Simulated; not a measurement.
C4H12NSi, charge +1, singlet, geometry from GFN2-xTB (a state made from the parent by changing its charge). Base run: B3LYP/6-31G.

The input:
Input:
```yaml
crystal:
  periodic: [false, false, false]
  atoms:
    - {symbol: C, position_ang: [-1.85054002, -1.49694843, 0.53962440]}
    - {symbol: C, position_ang: [-1.36655160, -0.60559886, -0.59525457]}
    - {symbol: N, position_ang: [-0.09604939, 0.06539479, -0.26268626]}
    - {symbol: Si, position_ang: [-0.10197522, 1.58472816, 0.44095017]}
    - {symbol: C, position_ang: [1.07553942, -0.76566809, -0.54633143]}
    - {symbol: C, position_ang: [2.38772143, -0.15034967, -0.10530677]}
    - {symbol: H, position_ang: [-2.02082288, -0.91317112, 1.44114347]}
    - {symbol: H, position_ang: [-1.13470117, -2.28218778, 0.76423659]}
    - {symbol: H, position_ang: [-2.78623798, -1.96820520, 0.25328311]}
    - {symbol: H, position_ang: [-2.12844439, 0.14431490, -0.81826992]}
    - {symbol: H, position_ang: [-1.20561781, -1.19962182, -1.49655754]}
    - {symbol: H, position_ang: [-1.42609854, 2.16591842, 0.54986807]}
    - {symbol: H, position_ang: [1.10945133, 2.23061876, 0.89360623]}
    - {symbol: H, position_ang: [0.93704022, -1.72898566, -0.04857817]}
    - {symbol: H, position_ang: [1.09968035, -0.94815587, -1.62538904]}
    - {symbol: H, position_ang: [3.19866196, -0.83037726, -0.35411053]}
    - {symbol: H, position_ang: [2.57454828, 0.78962528, -0.62161793]}
    - {symbol: H, position_ang: [2.40552400, 0.00766015, 0.97149718]}
basis:
  gaussian:
    orbitals: 6-31G
hamiltonian:
  xc: b3lyp
total_charge: 1
```

The base run was repeated with changes; each row names its change, and settings that it needs were set with it.

```
change                                                           ΔE vs base (kcal/mol)
---------------------------------------------------------------  ---------------------
base                                                                             0.000
lower_state_search = light                                                       0.000
final_grid = 6, 12, 29                                                           0.016
forces = on                                                                      0.000
final_grid = 10, 20, 41                                                          0.000
lower_state_search = full                                                        0.000
point_charge = charge:-1.0 position_ang:0.8543, -3.4662, 5.3412                 -48.61
nuclear_model = gaussian                                                         0.117
point_charge = charge:0.5 position_ang:-1.5524, 1.4351, -5.8464                  25.40
point_charge = charge:1.0 position_ang:2.9501, -0.7454, 5.5113                   49.73
fitting.mean_field = def2-universal-JKFIT                                       -0.060
```
